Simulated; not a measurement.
Isolated molecules relaxed with PBE0-D4/def2-TZVP; ΔE leaves out vibrations. CCSD(T)/CBS adds triple-zeta CCSD(T) − MP2 to the extrapolated MP2 energy (def2 sets, frozen cores). This one scheme is used for every species. DFT in def2-TZVPP. B3LYP here is the variant with VWN-RPA as its local correlation; programs differ in this. Each species was taken in one conformer, which may not be the lowest.

`C=N[SiH](O)[SiH3]` + `BO` → `BO[SiH](O)[SiH3]` + `C=N`  (ligand exchange at the Si–N bond)

`C=N[SiH](O)[SiH3]`:

```xyz
12

C    -0.902    1.543   -1.478
N    -1.143    0.562   -0.728
Si   -0.049   -0.701   -0.272
O     1.431   -0.652   -1.012
Si    0.312   -0.463    2.027
H     0.063    1.710   -1.980
H    -1.673    2.298   -1.667
H    -0.742   -1.970   -0.628
H     1.526   -1.105   -1.851
H    -0.979   -0.535    2.762
H     0.949    0.854    2.302
H     1.207   -1.542    2.526
```

`BO`:

Cartesian coordinates in Å:
```
B 0.210 -0.358 -0.069
O -0.646 0.644 -0.350
H 0.334 -1.210 -0.900
H 0.811 -0.378 0.971
H -0.709 1.301 0.348
```

`BO[SiH](O)[SiH3]`:

Z-matrix (Å, degrees):
```
Si
O 1 1.663
Si 1 2.343 2 112.3
O 1 1.639 2 109.5 3 118.1
H 1 1.487 2 104.4 3 -123.6
B 2 1.346 1 131.8 3 -6.0
H 3 1.487 1 110.1 2 -57.6
H 3 1.486 1 111.2 2 63.7
H 3 1.488 1 108.5 2 -176.3
H 4 0.959 1 118.4 2 68.2
H 6 1.198 2 118.4 1 -178.0
H 6 1.205 2 120.1 1 2.2
```

`C=N`:

```xyz
5

C    -0.226   -0.179    0.263
N     0.306   -0.082   -0.876
H    -0.090    0.537    1.082
H    -0.876   -1.032    0.469
H     0.886    0.756   -0.938
```

| level | ΔE (kcal/mol) |
| --- | --- |
| B3LYP | -11.5 |
| SCS-MP2/def2-TZVPP | -12.5 |
| CCSD(T)/def2-TZVPP | -12.6 |
| MP2/def2-QZVPP | -11.8 |

(1) What does CCSD(T)/CBS give? (Best estimate.)

Largest T1 diagnostic among the species: 0.014.

Results:

(1) The program gave: -12.6 kcal/mol. The listed levels differ from it by 1.1, 0.1, 0.0, 0.8 kcal/mol.

From PBE to PBE0 (25 % exact exchange), in def2-TZVPP and without D4, ΔE moves by −1.1 kcal/mol. In def2-TZVPP, CCSD(T) changes the Hartree–Fock value by +1.7 kcal/mol (the triples alone add +0.4 kcal/mol) and MP2 changes it by +2.6 kcal/mol.

CCSD(T)/CBS has its own doubt, a few kJ/mol and more with outer-core shells, so smaller differences from it don't rank the levels.

Wall times of runs on species here (5 to 12 atoms): PBE0-D4/def2-TZVPP single point (4 runs), 0.65 to 2.9 s each on 2 to 4 threads; PBE0-D4/def2-TZVP vibrational analysis (3 runs), 11 s to 2.4 min each on 2 to 4 threads; MP2/def2-QZVPP single point (2 runs), 19 to 20 s each on 4 threads; PBE0-D4/def2-TZVP relaxation (4 runs), 3.9 to 37 s each on 2 to 4 threads; CCSD(T)/def2-QZVPP single point (2 runs), 21 to 37 s each on 2 threads; CCSD(T)/def2-TZVPP single point (4 runs), 2.5 s to 2.5 min each on 2 to 4 threads. They ran on Arm Neoverse V2 or Intel Xeon at 2.8 GHz (where recorded). Some hosts were shared, so the times are rough. The program was a development build.
